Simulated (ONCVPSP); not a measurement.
# Scattering properties, ONCV potential for F

ONCVPSP 4.0.1 input, shortened (lines: element, Z, core and valence counts, functional; n l f; lmax; l rc ep ncon nbas qcut; lloc lpopt rc5 dvloc0; l nproj debl; icmod fcfact rcfact), PBEsol, non-relativistic:

```
  F 9.00    1    2  -116133      upf
    1    0    2.00
    2    0    2.00
    2    1    5.00
    1
    0    0.60    0.00    5    9   11.90
    1    0.90    0.00    5    9    7.40
    4    5    0.50    0.00
    0    2    3.90
    1    2    1.00
    3    4.50    1.35
```

The phase is arctan(r·R′/R) of the radial function R(r), unwrapped; energies in Ha, scanned from -3 to 5 Ha. A pole is an energy at which the radial function vanishes at the test radius. The pseudo phase is shifted by a multiple of π to meet the all-electron one at the reference energy, and phase errors are pseudo minus all-electron; the curves can meet again beyond the range given. Levels narrower than the energy grid can be missing from the lists of poles.

```json
{"channel": "s", "radius (bohr)": "0.61", "reference energy (Ha)": "-1.09", "poles, all-electron": "none", "poles, pseudo": "none", "unbroken range about the reference energy with phases within 0.05 rad": "the whole range", "phase error 1 Ha above the reference energy (rad)": "+0.000"}
{"channel": "p", "radius (bohr)": "0.91", "reference energy (Ha)": "-0.41", "poles, all-electron": "3.08", "poles, pseudo": "3.08", "unbroken range about the reference energy with phases within 0.05 rad": "the whole range", "phase error 1 Ha above the reference energy (rad)": "+0.000"}
```

Note: ghosts flagged at negative energy: s at -454.6 eV; GHOST(+) flags only above 600 eV. A true bound ghost makes a file unfit for plane-wave use.

Phases in the p channel:

```tsv
E (Ha)	all-electron	pseudo
-2.98	0.483	0.483
-2.54	0.285	0.285
-2.10	0.036	0.036
-1.66	-0.248	-0.248
-1.22	-0.529	-0.529
-0.78	-0.771	-0.771
-0.34	-0.962	-0.962
0.10	-1.109	-1.109
0.54	-1.221	-1.221
0.98	-1.310	-1.310
1.42	-1.382	-1.382
1.86	-1.442	-1.442
2.30	-1.493	-1.493
2.74	-1.538	-1.538
3.18	-1.579	-1.580
3.62	-1.618	-1.619
4.06	-1.655	-1.656
4.50	-1.692	-1.694
4.94	-1.729	-1.732
```

Run time: the ONCVPSP run behind this needed 4.4 s of wall time on one thread (processor not recorded).
